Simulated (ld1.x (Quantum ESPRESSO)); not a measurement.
## P PAW: all-electron and pseudo phase curves

* Element: P (Z = 15)
* Generator: ld1.x (Quantum ESPRESSO) 7.5
* Type: PAW
* Functional: PBE
* Relativity: scalar-relativistic
* Frozen core: [Ne]
* Valence charge: 5
* Reference configuration: 3s2 3p2 (charge +1)
* Partial waves: 3s (bound): rcut 1.80, rcutus 1.90 bohr; 3s channel at -1.18 Ry: rcut 1.80, rcutus 1.90 bohr; 3p (bound): rcut 1.70, rcutus 1.90 bohr; 3p channel at -0.15 Ry: rcut 1.70, rcutus 1.90 bohr; 3d channel at 0.15 Ry: rcut 1.00, rcutus 1.35 bohr
* Local potential: all-electron potential smoothed inside 1.05 bohr (lloc = -1)
* Core correction: a·sin(br)/r model core, default radius (ld1.x builds one for every PAW set, though the input has nlcc=.false.)
* Augmentation charge: PSQ, radius 0.95 bohr

The phase is arctan(r·u′/u) with u = r·R(r), unwrapped; energies in Ry, scanned from -4 to 5 Ry. A pole is an energy at which the radial function vanishes at the test radius. The pseudo phase is shifted by a multiple of π to meet the all-electron one at the reference energy, and phase errors are pseudo minus all-electron; the curves can meet again beyond the range given. Levels narrower than the energy grid can be missing from the lists of poles.

Question: For each channel, where are the poles, and over which energies does the pseudopotential scatter like the atom?

Answer:

```tsv
channel	radius (bohr)	reference energy (Ry)	poles, all-electron	poles, pseudo	unbroken range about the reference energy with phases within 0.05 rad	phase error 1 Ry above the reference energy (rad)
s	2.06	-1.71	0.20	0.05, 0.26	below 0.1	-0.000
p	2.06	-1.04	1.25	1.25	below 4.6	-0.000
d	2.06	0.15	2.29	2.32	below 4.8	+0.001
```

Phases in the s channel:

```
E (Ry)  all-electron  pseudo
 -4.00         1.170   1.170
 -3.76         1.134   1.133
 -3.52         1.086   1.086
 -3.28         1.023   1.023
 -3.04         0.935   0.934
 -2.80         0.804   0.803
 -2.56         0.599   0.599
 -2.32         0.271   0.271
 -2.08        -0.189  -0.189
 -1.84        -0.642  -0.642
 -1.60        -0.958  -0.958
 -1.36        -1.157  -1.157
 -1.12        -1.285  -1.285
 -0.88        -1.372  -1.372
 -0.64        -1.436  -1.436
 -0.40        -1.485  -1.486
 -0.16        -1.524  -1.526
  0.08        -1.557  -1.624
  0.32        -1.585  -4.720
  0.56        -1.609  -4.747
  0.80        -1.632  -4.769
  1.04        -1.653  -4.790
  1.28        -1.673  -4.810
  1.52        -1.693  -4.829
  1.76        -1.714  -4.848
  2.00        -1.734  -4.867
  2.24        -1.756  -4.887
  2.48        -1.779  -4.908
  2.72        -1.805  -4.931
  2.96        -1.834  -4.956
  3.20        -1.867  -4.984
  3.44        -1.907  -5.016
  3.68        -1.955  -5.053
  3.92        -2.015  -5.099
  4.16        -2.092  -5.154
  4.40        -2.197  -5.225
  4.64        -2.342  -5.317
  4.88        -2.548  -5.442
```

Time and hardware: the calculation behind this took 1.7 s of wall time on one thread (processor not recorded).
